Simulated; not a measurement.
Reaction (redistribution): `CO[Si](C)(N)Cl` + `OB(O)F` → `CO[Si](C)(O)Cl` + `NB(O)F`

Isolated molecules relaxed with PBE0-D4/def2-TZVP; ΔE leaves out vibrations. CCSD(T)/CBS is the MP2 limit (def2-TZVPP, def2-QZVPP) plus CCSD(T) − MP2 in def2-TZVPP, frozen cores. DFT in def2-TZVPP. B3LYP here is the variant with VWN-RPA as its local correlation; programs differ in this. One conformer a species, not always the lowest.

`CO[Si](C)(N)Cl`:

Cartesian coordinates in Å:
```
C 0.521 -1.796 -1.222
O 0.868 -0.713 -0.387
Si -0.210 0.195 0.435
C 0.800 1.437 1.355
N -1.425 0.814 -0.583
Cl -1.256 -0.992 1.768
H 1.391 -2.052 -1.827
H -0.312 -1.538 -1.885
H 0.237 -2.669 -0.625
H 1.556 0.942 1.967
H 1.311 2.103 0.655
H 0.164 2.043 2.005
H -2.400 0.720 -0.363
H -1.247 1.505 -1.292
```

`OB(O)F`:

Z-matrix (Å, degrees):
```
B
O 1 1.352
F 1 1.333 2 117.9
O 1 1.360 2 121.6 3 180.0
H 2 0.960 1 112.5 3 -180.0
H 4 0.960 1 113.1 2 -180.0
```

`CO[Si](C)(O)Cl`:

Z-matrix (Å, degrees):
```
C
O 1 1.409
H 1 1.095 2 111.3
H 1 1.091 2 108.1 3 -119.0
H 1 1.094 2 111.3 3 121.5
Si 2 1.628 1 126.5 3 -67.0
O 6 1.626 2 108.0 1 -169.2
C 6 1.842 2 114.3 1 70.2
Cl 6 2.070 2 107.0 1 -50.5
H 7 0.959 6 117.9 2 52.9
H 8 1.092 6 110.5 2 -179.3
H 8 1.092 6 110.1 2 60.8
H 8 1.092 6 110.8 2 -59.4
```

`NB(O)F`:

Cartesian coordinates in Å:
```
N -0.527 0.551 0.542
B 0.536 0.004 -0.199
O 0.495 -1.159 -0.909
F 1.698 0.665 -0.223
H -0.420 1.416 1.041
H -1.437 0.138 0.626
H -0.346 -1.615 -0.879
```

```tsv
level	ΔE (kJ/mol)
B3LYP-D4	-16.2
ωB97M-V	-14.6
r2SCAN	-17.0
HF/def2-TZVPP	-16.8
SCS-MP2/def2-TZVPP	-14.7
HF/def2-QZVPP	-17.2
MP2/CBS(def2)	-15.2
CCSD/CBS(def2)	-15.6
```

Question: What does CCSD(T)/CBS give? (An estimate is asked.)

Answer: The calculation gave: -15.2 kJ/mol. The listed levels differ from it by -1.0, 0.6, -1.8, -1.6, 0.5, -2.0, 0.0, -0.4 kJ/mol.

Largest T1 diagnostic among the species: 0.012.

CCSD(T)/CBS has its own doubt, a few kJ/mol and more with outer-core shells, so smaller differences from it don't rank the levels.

Wall times of runs on species here (6 to 14 atoms): PBE0-D4/def2-TZVPP single point (4 runs), 1.2 to 3.6 s each on 2 threads, plus one NVIDIA H100 GPU for 2 of the runs; B97M-V/def2-TZVPP single point (2 runs), 3.3 to 3.8 s each on 2 threads; CCSD(T)/def2-TZVPP single point (4 runs), 4.8 to 26 s each on 2 threads, plus one NVIDIA H100 GPU for 2 of the runs; PBE0-D4/def2-TZVP vibrational analysis (2 runs), 36 to 46 s each on 2 threads. The processor was AMD EPYC 7R13 (where recorded). Some hosts and some GPUs were shared, so the times are rough. The program was a development build.
